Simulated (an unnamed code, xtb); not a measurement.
## CH5AlClIn: which of two structures lies lower

Structure I is a singlet given by its coordinates and structure II is a singlet given by its coordinates. Both are isolated molecules in the gas phase, relaxed with PBE0-D3(BJ)/def2-SVP.

I (Å):

```yaml
atoms:
  - { symbol: C, position_ang: [0.1378, -2.8084, -2.3025] }
  - { symbol: Al, position_ang: [1.8388, -2.1129, -1.6240] }
  - { symbol: Cl, position_ang: [2.2272, -0.0309, -2.5123] }
  - { symbol: In, position_ang: [1.8535, 0.6390, 0.0927] }
  - { symbol: H, position_ang: [1.6213, -1.4610, -0.0564] }
  - { symbol: H, position_ang: [3.2155, -2.9134, -1.6363] }
  - { symbol: H, position_ang: [0.2183, -3.0914, -3.3653] }
  - { symbol: H, position_ang: [-0.1723, -3.7106, -1.7487] }
  - { symbol: H, position_ang: [-0.6772, -2.0710, -2.2195] }
```

Close contacts (Å): C1–Al2 1.96, Al2–Cl3 2.30, Al2–In4 3.24, Cl3–In4 2.72, C1–H7 1.10, C1–H8 1.10, C1–H9 1.10, Al2–H5 1.71, Al2–H6 1.59, In4–H5 2.12.

II (Å):

```yaml
atoms:
  - { symbol: C, position_ang: [1.3951, 0.4172, -0.1471] }
  - { symbol: Al, position_ang: [2.0787, -1.0573, 0.9250] }
  - { symbol: Cl, position_ang: [0.6765, -2.6731, 1.5389] }
  - { symbol: In, position_ang: [3.4493, -3.0099, 2.4649] }
  - { symbol: H, position_ang: [0.9807, 0.0533, -1.1011] }
  - { symbol: H, position_ang: [0.5913, 0.9524, 0.3836] }
  - { symbol: H, position_ang: [2.1874, 1.1464, -0.3809] }
  - { symbol: H, position_ang: [3.3223, -2.0483, 0.3930] }
  - { symbol: H, position_ang: [2.7938, -0.8183, 2.4226] }
```

Close contacts (Å): C1–Al2 1.95, Al2–Cl3 2.23, Al2–In4 2.84, Cl3–In4 2.94, C1–H5 1.10, C1–H6 1.10, C1–H7 1.10, Al2–H8 1.68, Al2–H9 1.68, In4–H8 2.29, In4–H9 2.29.

Energies in hartree; the thermal terms are from PBE0-D3(BJ)/def2-SVP harmonic frequencies (ideal gas, rigid rotor, one conformer each, 298.15 K, 1 atm) and include the zero-point energy:

|  | I | II |
| --- | --- | --- |
| E, CCSD(T)/def2-SVP | −931.753081 | −931.750523 |
| E, MP2/def2-SVP | −931.684085 | −931.681742 |
| E, MP2/def2-TZVPP | −932.287438 | −932.288046 |
| zero-point energy | 0.051220 | 0.051539 |
| H(298 K) − E | 0.059802 | 0.059897 |
| G(298 K) − E | 0.016899 | 0.017449 |

Question: Correct the CCSD(T) difference for the basis set by the MP2 change, then work out ΔE, ΔE₀, ΔH and ΔG for I → II in kcal/mol (1 Eh = 627.51 kcal/mol) and the equilibrium ratio [II]/[I].

Answer: 1. Differences II − I: CCSD(T) +0.002558, MP2 in the small set +0.002343, MP2 in the large set −0.000608 Eh.
2. ΔE = +0.002558 + (−0.000608 − (+0.002343)) = −0.000393 Eh = −0.25 kcal/mol.
3. ΔE₀ = ΔE + ΔZPE = −0.000393 + (+0.000319) Eh = −0.05 kcal/mol.
4. ΔH = ΔE + (+0.000095) Eh = −0.19 kcal/mol.
5. ΔG = ΔE + (+0.000550) Eh = +0.10 kcal/mol, so ΔS = (ΔH − ΔG)/T = −4.0 J/(mol K).
6. kT = 0.9442 mEh, so K = [II]/[I] = exp(−ΔG/kT) = exp(−0.17) ≈ 0.85.

The two are too close for this level to say which is favoured. An error of 1 kcal/mol in ΔG would change K by a factor of 5.4. Mirror images and further conformers aren't counted.

Other levels gave ΔE = −0.2 (PBE0-D3(BJ)/def2-SVP); +3.3 (HF/def2-SVP); +1.5 (MP2/def2-SVP); +1.6 (CCSD(T)/def2-SVP) kcal/mol. The correlated steps freeze 15 core orbitals; the filled d shell of In is correlated, in a basis made for valence electrons. Atoms past krypton carry core potentials in the def2 sets, without spin–orbit terms. Programs: unnamed code.

The unnamed code was a development build.
